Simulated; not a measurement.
Compare A (`OC1BN1`) with its isomer B (`BN=CO`).

Isolated molecules relaxed with PBE0-D4/def2-TZVP; ΔE leaves out vibrations. CBS: MP2 limit from def2 TZ/QZ plus the TZ coupled-cluster correction, frozen cores. Functionals use def2-TZVPP. B3LYP here is the variant with VWN-RPA as its local correlation; programs differ in this. One conformer a species, not always the lowest.

Problem. Which is lower in electronic energy at CCSD(T)/CBS, and by how much? (Best estimate.)

Solution. The calculation gave: B, by 23.9 kcal/mol.

Problem. Give E(B) − E(A) in kcal/mol with CCSD(T)/def2-SVP, B3LYP-D4, HF/def2-TZVPP, CCSD(T)/def2-TZVPP, MP2/def2-TZVPP, r2SCAN-D4, CCSD/def2-TZVPP. (An estimate is asked.)

Solution. The calculation gave: CCSD(T)/def2-SVP -26.9, B3LYP-D4 -28.5, HF/def2-TZVPP -30.1, CCSD(T)/def2-TZVPP -25.4, MP2/def2-TZVPP -24.0, r2SCAN-D4 -26.6, CCSD/def2-TZVPP -25.1. None reverses the order clearly.

Problem. Does the order hold for the free energy at 298.15 K (harmonic terms from PBE0-D4)? (An estimate is asked.)

Solution. Computed: Yes: G(B) − G(A) = -25.2 kcal/mol, for one conformer each.

Largest T1 diagnostic: 0.015.

In def2-TZVPP, CCSD(T) changes the Hartree–Fock value by +4.8 kcal/mol (the triples alone add −0.3 kcal/mol) and MP2 changes it by +6.1 kcal/mol. From r2SCAN to r2SCAN0 (25 % exact exchange), in def2-TZVPP and without D4, E(B) − E(A) moves by +2.1 kcal/mol.

Wall-clock times of runs on species here (8 atoms): CCSD(T)/def2-SVP single point (2 runs), 1.6 to 3.4 s each; B3LYP-D4/def2-TZVPP single point (2 runs), 2.3 to 4.3 s each; PBE0-D4/def2-TZVP relaxation (2 runs), 15 to 36 s each; PBE0-D4/def2-TZVP vibrational analysis (2 runs), 66 s to 2 min each. They ran on 2 threads of Arm Neoverse N1 or Arm Neoverse V2. The hosts were shared, and the program was a development build.
